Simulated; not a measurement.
Cost and error against full CI for [CH2]+ (multiplicity 2, 58 basis functions): one start relaxed (with any descent from a saddle) and its vibrations computed at each level with the program in cc-pVTZ; correlated levels with the program's default frozen cores. Costs are ratios of processor time on one shared machine, given to one figure, and levels within a factor of 2 count as equal; they include the program's searches for a lower electronic state, finite-difference vibrations and, for the cheapest levels, a share of start-up time; FCI started from a pre-relaxed geometry, so its cost is a lower bound. The cheapest run took about 8 core-seconds; the ratios of the correlated levels grow steeply with the size of the molecule.

End geometry at FCI (unrestricted):

```xyz
3

C      0.1259     0.0000     0.0000
H     -0.2461     0.0000     1.0304
H     -0.2461     0.0000    -1.0304
```
Charge +1, spin multiplicity 2.

| level | relative cost | geometry steps |
|---|---|---|
| HF | 1 | 6 |
| r2SCAN | 3 | 8 |
| MP2 | 3 | 8 |
| CCSD(T) | 20 | 8 |
| FCI | 2000 | 7 |

Q: With a budget of 5 times the cheapest level, which comes closest to FCI in the wavenumbers?

A: r2SCAN, 24 cm⁻¹ away on average. r2SCAN, MP2, HF fit the budget; CCSD(T), FCI does not.

| level | relative cost | geometry steps | largest bond-length error (Å) | mean absolute wavenumber error, modes matched by rank (cm⁻¹) |
|---|---|---|---|---|
| HF | 1 | 6 | 0.012 | 133 |
| r2SCAN | 3 | 8 | 0.001 | 24 |
| MP2 | 3 | 8 | 0.006 | 58 |
| CCSD(T) | 20 | 8 | 0.000 | 3 |
| FCI | 2000 | 7 | zero by definition | zero by definition |

Full CI is exact within this basis and frozen core, and small bases are far from the limit.

FCI: Full CI is exact only within this basis and frozen core, and gives the lowest state of the symmetry of its starting determinant.
